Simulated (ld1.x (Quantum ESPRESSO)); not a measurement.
**vanadium: excitation energies, all-electron against TM**

| Quantity | Value |
| --- | --- |
| Element | V |
| Generator | ld1.x (Quantum ESPRESSO) 7.5 |
| Type | norm-conserving Troullier–Martins (Kleinman–Bylander form) |
| Functional | LDA (PZ) |
| Relativity | fully relativistic |
| Frozen core | [Ne] |
| Valence charge | 13 |
| Reference configuration | 3s2 3p6 3d3 4s2 4p0 |
| Partial waves | 3s (bound): rc 1.20 bohr; 3p (bound): rc 1.20 bohr; 3d (bound): rc 1.95 bohr |
| Local potential | the d channel |
| Core correction | Bessel-smoothed model core inside 0.80 bohr |

Open shells are filled in proportion to 2j + 1 (rel_dist='average').

Occupied shells without a wave of their own: 4s. They enter only through the test configuration that unscreens the potential, and ld1.x also counts them in the model core charge.

Energies are relative to the spin-unpolarised reference configuration 3s2 3p6 3d3 4s2 4p0; without spin polarisation the order of configurations can differ from experiment. The d channel is local and has no spin–orbit splitting in the pseudo-atom.

ld1.x takes every shell without a wave as core, so the model core holds the 4s electrons as well and exchange and correlation see them twice. This cancels in the reference configuration, but the file is broken for other ones, and its errors say nothing about a proper core correction.

| valence configuration | charge | ΔE all-electron (eV) | error AE − PS (meV) |
| --- | --- | --- | --- |
| 3s2 3p6 3d3 4s1 4p0 | +1 | 7.941 | -81 |
| 3s2 3p6 3d3 4s0 4p0 | +2 | 22.486 | -664 |
| 3s2 3p6 3d2 4s0 4p0 | +3 | 51.644 | -1245 |
| 3s2 3p6 3d3 4s0 4p1 | +1 | 12.118 | -327 |
| 3s2 3p6 3d3 4s0 4p2 | 0 | 6.999 | -379 |
| 3s2 3p6 3d4 4s1 4p0 | 0 | 0.541 | +88 |
| 3s2 3p6 3d3.5 4s1.5 4p0 | 0 | 0.028 | +41 |

Levels in the configuration 3s2 3p6 3d3 4s1 4p0:

```
   level  all-electron (eV)  pseudo (eV)
3s j=1/2            -77.495      -77.738
3p j=1/2            -52.191      -52.416
3p j=3/2            -51.352      -51.575
3d j=3/2            -12.958      -13.120
3d j=5/2            -12.890      -13.120
4s j=1/2            -11.165      -11.423
```

Timing: the calculation behind this needed 6.1 s (wall time) on one thread (processor not recorded).
